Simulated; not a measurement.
Ag(IH)I (C₃H₄AgIN₂), relaxed as a singlet with RKS PBE-D4/def2-SVP, starting from the GFN2-xTB geometry. Force threshold 0.02 eV/Å.

In the def2 sets Ag, I take a core potential; there is no spin–orbit coupling.

Start:

```xyz
11

Ag   -2.471   -0.138    1.109
C    -0.492   -0.028    0.222
C     1.632   -0.494   -0.345
C     1.288    0.658   -0.966
I    -4.831   -0.268    2.163
N     0.533   -0.888    0.369
N    -0.006    0.917   -0.604
H     0.486   -1.718    0.938
H     2.547   -1.049   -0.354
H     1.849    1.294   -1.618
H    -0.536    1.715   -0.914
```

```csv
step,energy (eV),largest force component (eV/Å),SCF passes
1,-18246.1277,2.201,20
2,-18246.2369,0.857,21
3,-18246.2484,0.090,21
4,-18246.2486,0.043,23
5,-18246.2487,0.011,23
```

Force components are those of the run's own axes.

End:

```
atom    x (Å)    y (Å)    z (Å)
 Ag1  -2.4158  -0.1346   1.0833
  C2  -0.5299  -0.0294   0.2385
  C3   1.6358  -0.5022  -0.3399
  C4   1.2879   0.6653  -0.9703
  I5  -4.7800  -0.2659   2.1417
  N6   0.5163  -0.8932   0.3784
  N7  -0.0234   0.9201  -0.5994
  H8   0.4537  -1.7308   0.9580
  H9   2.5705  -1.0700  -0.3485
 H10   1.8593   1.3172  -1.6372
 H11  -0.5742   1.7233  -0.9046
```

By distances, no bond broke or formed. The bond that changes most is Ag1–C2, from 2.17 to 2.07 Å (atoms count from 1).

No frequencies were taken in this run, so the end may be a saddle point.

Run time 4.6 s (4 threads of Intel Xeon 6975P-C on a shared host).
